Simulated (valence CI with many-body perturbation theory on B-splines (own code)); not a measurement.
Results of a calculation; reference values are marked as such.
Lv LII: input, log and results

Method: configuration interaction combined with many-body perturbation theory (CI+MBPT): five valence electrons over a frozen Dirac-Fock core [Kr] 4d10 4f14, radial functions for each j: 6 s, 6 p, 5 d, 3 f, 1 g, with the two-electron term Σ2, the three-electron term Σ3, Breit, model QED; selected single and double excitations, second order for the rest, scaled by the run's own slope (own B-spline code, finite nucleus).

Command, and the settings that its task file holds:

```sh
python run_cv.py task.json out
```

```
atom Lv  Z=116  mass_number=293  rms_radius_fm=6.1226
core [Kr] 4d10 4f14
valence 5s2 5p3
avg = 1
basis = S
breit = 1
cap = 10000
capref = 1200
cscale = 1
de = 0.0
dress = 0
eps = 2e-08
extrap = 1
h = 0.27
hh = 1
l2 = 3
lcore = 6
maxit = 60
n2 = 5
natural = 1
nlev = 21
nno = [3, 3, 3, 2, 1]
nroot = 26
nsp = [3, 3, 2, 1, 0]
pt2 = 1
qed = 1
rpa = 1
s1 = 0
s2 = 1
s3 = 1
screen = 1
tol = 2e-05
whole = 1
```

It took 77 s on 1 thread of Arm Neoverse V1 (shared host).

Log. The first blocks belong to the next ion, which gives the ionisation energy. Fields: 2J, parity (1 odd), roots, reference size, generating configurations, candidates as configurations/state functions, variational space P, stored matrix elements, Davidson steps; e2 is the range of second-order energies in hartree. The first line gives the box (bohr), its intervals, the orbitals and the steps of their self-consistent field. Window is the range of levels sought, series limit the energy at which the first omitted orbital would enter, core excitation an estimate of the first excitation out of the core, left out the lowest levels not solved, and shifts from estimates the range by which levels moved from their first estimate, all in cm⁻¹.

```
rmax 2.9 intervals 56 orbitals 36 references ['5s2 5p3', '5s2 5p2 5d', '5s 5p4', '5s2 5p2 5f', '5s2 5p 5d2'] scf 4 t 1.5
2J=0 par=0 roots 2 ref 16 generators 5 cand 2468/3820 P 720/999 nnz 0 it 0
2J=0 par=0 roots 2 ref 16 generators 8 cand 2460/4107 P 1033/1497 nnz 0 it 4
   second order: generators 12 cand 4168/7636 e2 -0.00002 -0.00000
reference levels 428, estimated 22, window 3287117 1/cm; series limit 5671919, core excitation 4108896
2J=3 par=1 roots 2 ref 46 generators 2 cand 1305/5770 P 919/3562 nnz 2.1e+06 it 4
2J=3 par=1 roots 2 ref 46 generators 9 cand 5730/56505 P 1586/7029 nnz 6.1e+06 it 5
   second order: generators 17 cand 9487/112851 e2 -0.00005 -0.00004
2J=3 par=0 roots 2 ref 61 generators 5 cand 4071/29647 P 891/3576 nnz 1.5e+06 it 4
2J=3 par=0 roots 2 ref 61 generators 11 cand 7764/76534 P 2005/9999 nnz 9.9e+06 it 5
   second order: generators 20 cand 9334/101784 e2 -0.00015 -0.00004
2J=5 par=0 roots 2 ref 63 generators 4 cand 3879/34173 P 822/3578 nnz 1.5e+06 it 4
2J=5 par=0 roots 2 ref 63 generators 10 cand 7350/88242 P 1887/9996 nnz 1.1e+07 it 5
   second order: generators 18 cand 10465/148873 e2 -0.00013 -0.00006
2J=5 par=1 roots 2 ref 44 generators 3 cand 3322/23662 P 813/3542 nnz 1.6e+06 it 4
2J=5 par=1 roots 2 ref 44 generators 11 cand 8558/93648 P 1832/9991 nnz 1.1e+07 it 5
   second order: generators 22 cand 12362/185967 e2 -0.00008 -0.00007
2J=1 par=1 roots 1 ref 29 generators 2 cand 1808/7119 P 874/2994 nnz 1.6e+06 it 4
2J=1 par=1 roots 1 ref 29 generators 8 cand 5645/29567 P 1259/4313 nnz 2.3e+06 it 5
   second order: generators 12 cand 8622/54109 e2 -0.00005 -0.00005
left out: unestimated 4761054, estimated 3811185, shifts from estimates -97 to 58
operators 6.3
```

The Davidson iterations converged. The settings are bad on purpose, so the numbers may not be properties of the ion.

No measured spectrum was set against this ion. As an estimate, large intervals hold to a few tenths of a per cent, small ones and those within an open d or f shell to about a per cent. The list stops below the first excitations out of the core. The start configuration was taken from a lighter ion of the sequence.

* Valence energy: -496.9248 hartree
* Ionisation energy: 2270.9 eV
* Reference configurations for the orbitals: 5s2 5p3, 5s2 5p2 5d, 5s 5p4, 5s2 5p2 5f, 5s2 5p 5d2
* Radial orbitals: 36
* Box radius: 2.872 bohr
* Largest variational space: 9999
* Lowest levels: (5s^2 5p1/2^2 5p3/2) J=3/2 0, (5s^2 5p1/2^2 5d3/2) J=3/2 1478900, (5s^2 5p1/2^2 5d5/2) J=5/2 1977100, (5s^2 5p1/2 5p3/2^2) J=3/2 2713700, (5s^2 5p1/2 5p3/2^2) J=5/2 2749400, (5s^2 5p1/2 5p3/2^2) J=1/2 2802800 cm⁻¹

Levels are named by their leading jj configuration (3d3/2^4 stands for four electrons in 3d with j = 3/2), which in mixed levels can hold well under half, so a name can repeat and another be missing.
